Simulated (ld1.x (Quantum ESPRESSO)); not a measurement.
**Pseudopotential generation for mercury: ultrasoft, PBE, scalar-relativistic.**

* Element: mercury (Hg)
* Generator: ld1.x (Quantum ESPRESSO) 7.5
* Type: ultrasoft
* Functional: PBE
* Relativity: scalar-relativistic
* Frozen core: [Xe] 4f14
* Valence charge: 12
* Reference configuration: 5d10 6s2 6p0
* Partial waves: 6s (bound): rcut 1.55, rcutus 1.75 bohr; 6s channel at 3.1 Ry: rcut 1.55, rcutus 1.75 bohr; 6p (bound, empty): rcut 2.50, rcutus 2.65 bohr; 6p channel at 3.25 Ry: rcut 2.50, rcutus 2.65 bohr; 5d (bound): rcut 1.50, rcutus 1.70 bohr; 5d channel at -0.3 Ry: rcut 1.50, rcutus 1.70 bohr
* Local potential: all-electron potential smoothed inside 1.75 bohr (lloc = -1)
* Core correction: none
* Augmentation charge: built from norm-conserving waves at rcut, not smoothed further

All-electron outer shells of the reference configuration (PBE, scalar-relativistic, ld1.x):

```tsv
shell	level (eV)	outermost node (bohr)	outermost maximum (bohr)
4f	-95.89	–	0.37
5p	-66.52	0.51	0.93
5d	-9.86	0.55	1.17
6s	-6.82	1.08	2.21
6p	-1.05	1.28	3.34
```

(1) Does this generation succeed?

## Answers

(1) No. ld1.x (Quantum ESPRESSO) 7.5 stopped with "run_pseudo: Errors in PS-KS equation": the pseudo-atom solver did not find the valence states with the expected number of nodes, which is the usual sign of a ghost state. Before that it printed "Warning: n=1, l=0 expected 0 nodes, found 1".

Timing: the calculation behind this lasted 1 s of wall time on one thread (processor not recorded).
